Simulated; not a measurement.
# Nudged elastic band run: C2H9NOSi2

Input:

```yaml
crystal:
  periodic: [false, false, false]
  atoms:
    - { symbol: C, position_ang: [-2.096416, 0.884751, 1.343683] }
    - { symbol: C, position_ang: [-0.829502, 0.468726, 1.084034] }
    - { symbol: O, position_ang: [0.326704, 1.217375, 1.438959] }
    - { symbol: Si, position_ang: [-0.399635, -1.141298, 0.177661] }
    - { symbol: "N", position_ang: [0.369017, -0.905778, -1.379258] }
    - { symbol: Si, position_ang: [1.991007, -0.241174, -1.547658] }
    - { symbol: H, position_ang: [-2.967574, 0.282921, 1.052349] }
    - { symbol: H, position_ang: [-2.308747, 1.832987, 1.864831] }
    - { symbol: H, position_ang: [-0.073094, 2.058541, 1.899575] }
    - { symbol: H, position_ang: [-1.654524, -1.857326, -0.010623] }
    - { symbol: H, position_ang: [0.528917, -1.894708, 1.01111] }
    - { symbol: H, position_ang: [-0.292584, -0.555212, -2.111823] }
    - { symbol: H, position_ang: [2.833632, -0.887121, -0.553095] }
    - { symbol: H, position_ang: [2.47913, -0.520985, -2.892459] }
    - { symbol: H, position_ang: [2.071869, 1.207702, -1.347887] }
basis:
  gaussian: { orbitals: STO-3G }
hamiltonian:
  xc: pbe
  dispersion: d4
neb:
  order_check: false
  images: 9
  f_tol: 0.05
  max_iterations: 34
  final_atoms:
    - { symbol: C, position_ang: [-2.15283612, 0.92355713, 1.22965731] }
    - { symbol: C, position_ang: [-0.86301602, 0.55411332, 1.01784649] }
    - { symbol: O, position_ang: [0.2456985, 1.40882606, 1.27079859] }
    - { symbol: Si, position_ang: [-0.33530679, -1.12854791, 0.319025] }
    - { symbol: "N", position_ang: [0.42676265, -1.04417865, -1.25616213] }
    - { symbol: Si, position_ang: [2.01254049, -0.32254151, -1.51046762] }
    - { symbol: H, position_ang: [-2.98658081, 0.24039871, 1.01906263] }
    - { symbol: H, position_ang: [-2.42158717, 1.91554754, 1.6291122] }
    - { symbol: H, position_ang: [-0.20533411, 2.27559834, 1.6242304] }
    - { symbol: H, position_ang: [-1.54549691, -1.93448513, 0.22420076] }
    - { symbol: H, position_ang: [0.63104506, -1.71680653, 1.23814203] }
    - { symbol: H, position_ang: [-0.24875731, -0.82770258, -2.02659736] }
    - { symbol: H, position_ang: [2.52012192, -0.74242636, -2.81091654] }
    - { symbol: H, position_ang: [2.01734576, 1.14228759, -1.49362391] }
    - { symbol: H, position_ang: [2.88360085, -0.79423901, -0.44490884] }
  initial_path:
    images:
      - { positions_ang: [[-2.096416, 0.884751, 1.343683], [-0.829502, 0.468726, 1.084034], [0.326704, 1.217375, 1.438959], [-0.399635, -1.141298, 0.177661], [0.369017, -0.905778, -1.379258], [1.991007, -0.241174, -1.547658], [-2.967574, 0.282921, 1.052349], [-2.308747, 1.832987, 1.864831], [-0.073094, 2.058541, 1.899575], [-1.654524, -1.857326, -0.010623], [0.528917, -1.894708, 1.01111], [-0.292584, -0.555212, -2.111823], [2.833632, -0.887121, -0.553095], [2.47913, -0.520985, -2.892459], [2.071869, 1.207702, -1.347887]] }
      - { positions_ang: [[-2.0719498, 0.88725556, 1.25959233], [-0.8140858, 0.47996201, 1.06407375], [0.30027342, 1.24354538, 1.45380954], [-0.34129433, -1.14026113, 0.2122733], [0.34749015, -0.93437694, -1.36215356], [1.95598575, -0.27028639, -1.52477579], [-2.92960977, 0.2895905, 0.93891015], [-2.30699196, 1.85249826, 1.74396038], [-0.09412066, 2.08811871, 1.88974283], [-1.59267556, -1.89735042, 0.07453302], [0.6008116, -1.86232617, 1.0498134], [-0.30980362, -0.52901675, -2.03717465], [2.80596344, -0.97777273, -0.85253157], [2.31299181, -0.26266386, -2.77378757], [2.11521533, 0.98248496, -1.10688656]] }
      - { positions_ang: [[-2.04748361, 0.88976012, 1.17550165], [-0.79866959, 0.49119802, 1.04411349], [0.27384284, 1.26971577, 1.46866008], [-0.28295366, -1.13922425, 0.24688561], [0.3259633, -0.96297588, -1.34504911], [1.92096449, -0.29939879, -1.50189359], [-2.89164554, 0.29626, 0.82547131], [-2.30523692, 1.87200952, 1.62308976], [-0.11514732, 2.11769643, 1.87991065], [-1.53082711, -1.93737484, 0.15968904], [0.67270621, -1.82994433, 1.08851681], [-0.32702324, -0.50282149, -1.96252629], [2.77829488, -1.06842446, -1.15196814], [2.14685361, -0.00434272, -2.65511615], [2.15856166, 0.75726792, -0.86588611]] }
      - { positions_ang: [[-2.02301741, 0.89226467, 1.09141098], [-0.78325339, 0.50243403, 1.02415324], [0.24741227, 1.29588615, 1.48351062], [-0.22461299, -1.13818738, 0.28149791], [0.30443646, -0.99157482, -1.32794467], [1.88594324, -0.32851118, -1.47901138], [-2.85368132, 0.3029295, 0.71203246], [-2.30348188, 1.89152078, 1.50221914], [-0.13617398, 2.14727414, 1.87007848], [-1.46897867, -1.97739926, 0.24484506], [0.74460081, -1.7975625, 1.12722021], [-0.34424286, -0.47662624, -1.88787794], [2.75062632, -1.15907619, -1.45140471], [1.98071542, 0.25397841, -2.53644472], [2.20190799, 0.53205087, -0.62488567]] }
      - { positions_ang: [[-1.99855121, 0.89476923, 1.0073203], [-0.76783719, 0.51367004, 1.00419298], [0.22098169, 1.32205653, 1.49836116], [-0.16627233, -1.1371505, 0.31611022], [0.28290961, -1.02017376, -1.31084022], [1.85092199, -0.35762358, -1.45612918], [-2.81571709, 0.309599, 0.59859361], [-2.30172683, 1.91103203, 1.38134851], [-0.15720064, 2.17685185, 1.86024631], [-1.40713022, -2.01742367, 0.33000108], [0.81649542, -1.76518067, 1.16592361], [-0.36146248, -0.45043098, -1.81322958], [2.72295775, -1.24972792, -1.75084128], [1.81457722, 0.51229955, -2.4177733], [2.24525432, 0.30683383, -0.38388522]] }
      - { positions_ang: [[-1.97408501, 0.89727379, 0.92322963], [-0.75242098, 0.52490605, 0.98423273], [0.19455111, 1.34822692, 1.5132117], [-0.10793166, -1.13611363, 0.35072252], [0.26138276, -1.0487727, -1.29373578], [1.81590074, -0.38673597, -1.43324697], [-2.77775286, 0.3162685, 0.48515476], [-2.29997179, 1.93054329, 1.26047789], [-0.1782273, 2.20642957, 1.85041414], [-1.34528178, -2.05744809, 0.4151571], [0.88839002, -1.73279884, 1.20462702], [-0.3786821, -0.42423573, -1.73858123], [2.69528919, -1.34037965, -2.05027785], [1.64843903, 0.77062069, -2.29910187], [2.28860065, 0.08161679, -0.14288478]] }
      - { positions_ang: [[-2.00983524, 0.90253046, 0.98451516], [-0.77453999, 0.53074751, 0.99095548], [0.20478059, 1.36034674, 1.46472907], [-0.15340668, -1.13460048, 0.34438302], [0.29445874, -1.04785389, -1.28622105], [1.85522869, -0.37389708, -1.4486911], [-2.81951845, 0.30109454, 0.59193634], [-2.32429487, 1.92754414, 1.33420475], [-0.18364866, 2.22026332, 1.80517739], [-1.38532481, -2.0328555, 0.37696583], [0.83692103, -1.72960037, 1.21133002], [-0.35269714, -0.5049291, -1.79618445], [2.66025574, -1.22078899, -2.20240558], [1.72222037, 0.84495407, -2.13800628], [2.40760069, -0.09355437, -0.20328959]] }
      - { positions_ang: [[-2.04558546, 0.90778713, 1.0458007], [-0.796659, 0.53658896, 0.99767823], [0.21501007, 1.37246657, 1.41624645], [-0.19888171, -1.13308734, 0.33804351], [0.32753472, -1.04693508, -1.27870632], [1.89455664, -0.36105818, -1.46413523], [-2.86128404, 0.28592058, 0.69871791], [-2.34861795, 1.92454499, 1.40793162], [-0.18907003, 2.23409707, 1.75994064], [-1.42536783, -2.00826291, 0.33877456], [0.78545204, -1.72640191, 1.21803302], [-0.32671219, -0.58562247, -1.85378768], [2.62522228, -1.10119833, -2.35453332], [1.79600172, 0.91928745, -1.97691069], [2.52660073, -0.26872553, -0.2636944]] }
      - { positions_ang: [[-2.08133568, 0.91304379, 1.10708624], [-0.818778, 0.54243042, 1.00440098], [0.22523954, 1.3845864, 1.36776383], [-0.24435673, -1.13157419, 0.33170401], [0.3606107, -1.04601627, -1.27119159], [1.93388459, -0.34821929, -1.47957936], [-2.90304963, 0.27074662, 0.80549948], [-2.37294102, 1.92154584, 1.48165848], [-0.19449139, 2.24793083, 1.71470389], [-1.46541086, -1.98367032, 0.30058329], [0.73398305, -1.72320345, 1.22473602], [-0.30072723, -0.66631584, -1.91139091], [2.59018883, -0.98160767, -2.50666106], [1.86978307, 0.99362083, -1.81581509], [2.64560077, -0.44389669, -0.32409922]] }
      - { positions_ang: [[-2.1170859, 0.91830046, 1.16837178], [-0.84089701, 0.54827187, 1.01112373], [0.23546902, 1.39670623, 1.31928121], [-0.28983176, -1.13006105, 0.3253645], [0.39368667, -1.04509746, -1.26367686], [1.97321254, -0.3353804, -1.49502349], [-2.94481522, 0.25557267, 0.91228106], [-2.3972641, 1.91854669, 1.55538534], [-0.19991275, 2.26176458, 1.66946715], [-1.50545388, -1.95907773, 0.26239203], [0.68251405, -1.72000499, 1.23143903], [-0.27474227, -0.74700921, -1.96899414], [2.55515538, -0.86201701, -2.6587888], [1.94356441, 1.06795421, -1.6547195], [2.76460081, -0.61906785, -0.38450403]] }
      - { positions_ang: [[-2.15283612, 0.92355713, 1.22965731], [-0.86301602, 0.55411332, 1.01784649], [0.2456985, 1.40882606, 1.27079859], [-0.33530679, -1.12854791, 0.319025], [0.42676265, -1.04417865, -1.25616213], [2.01254049, -0.32254151, -1.51046762], [-2.98658081, 0.24039871, 1.01906263], [-2.42158717, 1.91554754, 1.6291122], [-0.20533411, 2.27559834, 1.6242304], [-1.54549691, -1.93448513, 0.22420076], [0.63104506, -1.71680653, 1.23814203], [-0.24875731, -0.82770258, -2.02659736], [2.52012192, -0.74242636, -2.81091654], [2.01734576, 1.14228759, -1.49362391], [2.88360085, -0.79423901, -0.44490884]] }
```

Launched with:

```bash
$ dft run input.yaml --threads 1 --pin off --max-ram 2048MiB --backend cpu --events-out ev --progress --plain --runs-dir out
```

Output, in part (warnings, iteration lines, the closing report on the highest movable image, with atoms numbered from 0):

```
NEB end point (image 0): max|allowed force component| = 1.312e-2 eV/Å (the criterion of neb.relax_end_points is 1.000e-2)
NEB end point (image 10): max|allowed force component| = 8.947e-3 eV/Å (the criterion of neb.relax_end_points is 1.000e-2)
NEB iter   1: max|band force component| = 9.338e0 eV/Å  barrier→ = 3.5516 eV  barrier← = 3.5516 eV  Δτ_max = 0.1990 Å  (266 SCF iters)
NEB iter   2: max|band force component| = 2.810e0 eV/Å  barrier→ = 0.4822 eV  barrier← = 0.4822 eV  Δτ_max = 0.1979 Å  (248 SCF iters)
NEB iter   3: max|band force component| = 9.509e-1 eV/Å  barrier→ = 0.1231 eV  barrier← = 0.1231 eV  Δτ_max = 0.1960 Å  (251 SCF iters)
NEB iter   4: max|band force component| = 5.475e-1 eV/Å  barrier→ = 0.0891 eV  barrier← = 0.0891 eV  Δτ_max = 0.0737 Å  (249 SCF iters)
NEB iter   5: max|band force component| = 1.730e-1 eV/Å  barrier→ = 0.0717 eV  barrier← = 0.0717 eV  CI = image 5  Δτ_max = 0.0454 Å  (253 SCF iters)
NEB iter   6: max|band force component| = 1.356e-1 eV/Å  barrier→ = 0.0664 eV  barrier← = 0.0664 eV  CI = image 5  Δτ_max = 0.1161 Å  (234 SCF iters)
NEB iter   7: max|band force component| = 1.448e-1 eV/Å  barrier→ = 0.0596 eV  barrier← = 0.0596 eV  CI = image 5  Δτ_max = 0.0587 Å  (246 SCF iters)
NEB iter   8: max|band force component| = 9.813e-2 eV/Å  barrier→ = 0.0546 eV  barrier← = 0.0546 eV  CI = image 5  Δτ_max = 0.0582 Å  (237 SCF iters)
NEB iter   9: max|band force component| = 7.193e-2 eV/Å  barrier→ = 0.0521 eV  barrier← = 0.0521 eV  CI = image 5  Δτ_max = 0.0445 Å  (250 SCF iters)
NEB iter  10: max|band force component| = 3.368e-2 eV/Å  barrier→ = 0.0501 eV  barrier← = 0.0501 eV  CI = image 5  Δτ_max = 0.0402 Å  (238 SCF iters)
NEB iter  11: max|band force component| = 5.112e-2 eV/Å  barrier→ = 0.0492 eV  barrier← = 0.0492 eV  CI = image 5  Δτ_max = 0.0557 Å  (28 SCF iters)
NEB iter  12: max|band force component| = 5.332e-2 eV/Å  barrier→ = 0.0487 eV  barrier← = 0.0487 eV  CI = image 5  Δτ_max = 0.0279 Å  (249 SCF iters)
NEB iter  13: max|band force component| = 7.334e-2 eV/Å  barrier→ = 0.0484 eV  barrier← = 0.0484 eV  CI = image 5  Δτ_max = 0.0139 Å  (250 SCF iters)
NEB iter  14: max|band force component| = 3.104e-2 eV/Å  barrier→ = 0.0481 eV  barrier← = 0.0481 eV  CI = image 5  Δτ_max = 0.0276 Å  (232 SCF iters)
NEB iter  15: max|band force component| = 6.833e-2 eV/Å  barrier→ = 0.0478 eV  barrier← = 0.0478 eV  CI = image 5  Δτ_max = 0.0279 Å  (28 SCF iters)
NEB iter  16: max|band force component| = 3.699e-2 eV/Å  barrier→ = 0.0474 eV  barrier← = 0.0474 eV  CI = image 5  Δτ_max = 0.0000 Å  (470 SCF iters)
Total energy: -21240.73166165 eV, -780.5824910805 hartree
Atom 0 at    -2.196206     0.916814     1.257131 Å, force    -0.008201     0.004252     0.005336 eV/Å
Atom 1 at    -0.893891     0.559031     1.111068 Å, force     0.007654    -0.000317     0.000666 eV/Å
Atom 2 at     0.189742     1.374911     1.538694 Å, force    -0.004672     0.000573    -0.003553 eV/Å
Atom 3 at    -0.320741    -1.052874     0.291077 Å, force    -0.003113    -0.002303    -0.000128 eV/Å
Atom 4 at     0.405392    -0.823648    -1.271060 Å, force     0.004322    -0.009979     0.003774 eV/Å
Atom 5 at     2.059369    -0.366913    -1.609726 Å, force    -0.001766     0.000955    -0.003278 eV/Å
Atom 6 at    -3.011962     0.265635     0.916288 Å, force     0.002963    -0.002887    -0.001447 eV/Å
Atom 7 at    -2.494911     1.866738     1.730856 Å, force     0.001775    -0.000371    -0.000476 eV/Å
Atom 8 at    -0.290242     2.204360     1.941245 Å, force    -0.000732     0.000757    -0.001048 eV/Å
Atom 9 at    -1.508970    -1.887102     0.158764 Å, force     0.000343    -0.000205     0.001490 eV/Å
Atom 10 at     0.669623    -1.669666     1.166243 Å, force    -0.000506     0.001339    -0.000848 eV/Å
Atom 11 at    -0.256732    -0.732839    -2.067843 Å, force     0.002446     0.009318    -0.001733 eV/Å
Atom 12 at     2.932035    -1.531201    -1.762286 Å, force    -0.001612    -0.000693    -0.000899 eV/Å
Atom 13 at     2.097934     0.390542    -2.853867 Å, force     0.000269     0.000457     0.000773 eV/Å
Atom 14 at     2.597761     0.435614    -0.517187 Å, force     0.000831    -0.000895     0.001372 eV/Å
Dipole moment:    -0.088196     0.128219    -0.083598 e Å
```

The run converged. The band force fell under the threshold earlier too, but the program's further tests of the path sent the band on. A vibrational analysis at the climbing image gives one clearly imaginary mode, 97i cm⁻¹: a first-order saddle point. Limits of this set-up: minimal basis.

Final band (atoms are numbered from 1 in the order of the input):

```
image  path coordinate (Å)  energy (eV)  dihedral Si4–N5–Si6–H15 (°)
    0                 0.00        0.000                          -76
    1                 0.48        0.003                          -69
    2                 0.96        0.012                          -60
    3                 1.44        0.027                          -50
    4                 1.92        0.043                          -39
    5                 2.41        0.047                          -29
    6                 2.94        0.044                          -14
    7                 3.47        0.033                            2
    8                 4.00        0.018                           18
    9                 4.53        0.005                           33
   10                 5.06        0.000                           44
```

The run took 13 min on 1 thread of Arm Neoverse N1, with other jobs on the host, peak memory 0.12 GiB.
